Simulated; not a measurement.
Am2+, configuration [Rn] 5f7 (the NIST ground configuration). All-electron calculation, Dirac Kohn-Sham, PBEsol, spin-unpolarised, spherical densities, point nucleus; open shells fill j = l - 1/2 first. Program: a radial shooting solver on a logarithmic mesh with Libxc functionals.

Radial electron density D(r) = 4 pi r^2 rho(r):

```
   r/bohr * D(r) (the largest magnitude, 185, reaches the edge; | marks zero)
  0.00061 |   *
0.0008201 |     *
 0.001103 |        *
 0.001482 |            *
 0.001993 |                 *
  0.00268 |                        *
 0.003603 |                               *
 0.004844 |                                      *
 0.006512 |                                          *
 0.008686 |                                            *
  0.01168 |                                         *
   0.0157 |                                      *
  0.02111 |                                        *
  0.02838 |                                               *
  0.03816 |                                                      *
   0.0513 |                                                  *
  0.06897 |                                            *
  0.09273 |                                                 *
   0.1237 |                                                    *
   0.1663 |                                     *
   0.2236 |                                  *
   0.3006 |                                     *
   0.4041 |                      *
   0.5433 |             *
   0.7305 |           *
   0.9821 |      *
     1.32 |   *
    1.761 | *
    2.368 |*
    3.183 *
     4.28 *
    5.754 *
```

D(r) has 4 maxima, at r = 0.00828, 0.0400, 0.112, 0.277 bohr, and minima at 0.0173, 0.0706, 0.198 bohr, inside which lie 2.09, 10.84, 30.18 electrons.

The calculation behind this took 0.29 s (wall time) on one thread (processor not recorded).
